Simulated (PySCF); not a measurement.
The vertical singlet excitations below were computed for one of the candidates. Theory: TDDFT PBE0/def2-SVPD, vertical, gas phase, core orbitals frozen in the response (PySCF 2.14.0, density-fitted response routines). Geometries: GFN2-xTB, one conformer each.

```tsv
state	λ (nm)	f
S1	375.7	0.0028
S2	272.5	0.066
S3	238.2	0.035
S4	234.8	0.061
S5	223.6	0.011
S6	216.5	0.225
S7	210.7	0.046
S8	193.8	0.220
```

Triplets computed (Tamm–Dancoff): 2.76, 3.22, 3.89 eV.

Question: Which candidate is it?
A. `C(=C(\CCl)C(Cl)=C)/C=O`
B. `CCC(=O)OC1CC1`
C. `C#CCS(=O)(=O)CC`

Answer: A. Its S1, at 3.30 eV, is the lowest among the candidates; the nearest of the others has S1 at 6.02 eV. S1 is HOMO→LUMO (82%), HOMO-1→LUMO (13%). Löwdin shares by element: HOMO oxygen 44%, carbon 29% or more (atoms not listed hold the other 27%); LUMO carbon 53% or more, oxygen 17% (atoms not listed hold the other 30%). At the same level the other candidates give, for their lowest levels:
- `CCC(=O)OC1CC1`: 206 nm (f 0.001); 174 nm (f 0.192); 163 nm (f 0.009); 161 nm (f 0.040); 155 nm (f 0.012); T1 5.48 eV; HOMO -7.87, LUMO 0.24 eV
- `C#CCS(=O)(=O)CC`: 195 nm (f 0.001); 190 nm (f 0.086); 184 nm (f 0.002); 171 nm (f 0.018); 170 nm (f 0.001); T1 5.14 eV; HOMO -8.03, LUMO -0.27 eV

The values belong to the conformer `[CH2:1]=[C:2]([Cl:3])/[C:4](=[CH:5]\[CH:6]=[O:7])[CH2:8][Cl:9]`: C1–C2–C4–C5 -49°, C4–C5–C6–O7 170°, C2–C4–C8–Cl9 -66°.

Timing: 3 timed runs behind this (TDDFT PBE0/def2-SVPD; inputs of 15 to 18 atoms) needed 54 to 96 s of wall time each, on one thread of various Arm Neoverse and Intel Xeon processors. The hosts were shared with other jobs, which can slow a run.
